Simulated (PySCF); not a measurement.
Ga(F)2(vinyl) (C2H3F2Ga), SMILES [CH]([Ga]([F])[F])=C.

Geometry optimised at TPSSh-D3(BJ)/def2-SVP. The structure was generated by enumeration; whether it is a known compound was not checked. Other conformers were not sampled.

Two levels are set side by side: PBE/def2-TZVP (PySCF) and r2SCAN/def2-TZVP (PySCF). Same geometry, gas phase. Differences are taken from unrounded values.

```tsv
quantity	r2SCAN
orbital gap (eV)	5.47
highest occupied level (eV)	-7.97
lowest empty level (eV)	-2.49
dipole moment (D)	3.65
mean polarisability (bohr³)	47.6
```

What does PBE give, and how far is it from r2SCAN? (Estimate from the structure and the level; the computed values follow.)


| quantity | PBE | PBE minus r2SCAN |
|---|---|---|
| orbital gap (eV) | 5.07 | -0.40 |
| highest occupied level (eV) | -7.74 | 0.23 |
| lowest empty level (eV) | -2.67 | -0.18 |
| dipole moment (D) | 3.57 | -0.08 |
| mean polarisability (bohr³) | 49.0 | 1.4 |

Rough cost on one machine, each run with all the roots and properties that it gave: r2SCAN against PBE about 3 times.
